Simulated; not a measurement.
Coulomb parameter of the 5f shell of the berkelium ion Bk+ in the model configuration [Rn] 5f7.5 7s1 7p1.5, as a second difference U = [E(n + 1) + E(n - 1) - 2 E(n)] / (1)^2 with all orbitals relaxed. "Bare": the charge of the atom changes with n. "Screened": the 7p shell takes up the change at fixed total charge, which measures U(5f,5f) + U(7p,7p) - 2 U(5f,7p). Calculated with a radial shooting solver on a logarithmic mesh with Libxc functionals: scalar-relativistic Kohn-Sham, PBE, spin-unpolarised, spherical densities, point nucleus.

| case | configuration | E - E(n) (eV) |
|---|---|---|
| start | [Rn] 5f7.5 7s1 7p1.5 | 0.000 |
| bare +1 | [Rn] 5f8.5 7s1 7p1.5 | -14.416 |
| bare -1 | [Rn] 5f6.5 7s1 7p1.5 | 27.642 |
| screened +1 | [Rn] 5f8.5 7s1 7p0.5 | -10.449 |
| screened -1 | [Rn] 5f6.5 7s1 7p2.5 | 16.479 |

U(bare) = 13.226 eV, U(screened by 7p) = 6.030 eV, against the Slater integral F0(5f,5f) = 21.637 eV with frozen orbitals.

Cost: 5 timed runs behind this needed 0.21 to 0.22 s of wall time each (median 0.21 s), on one thread (processor not recorded).
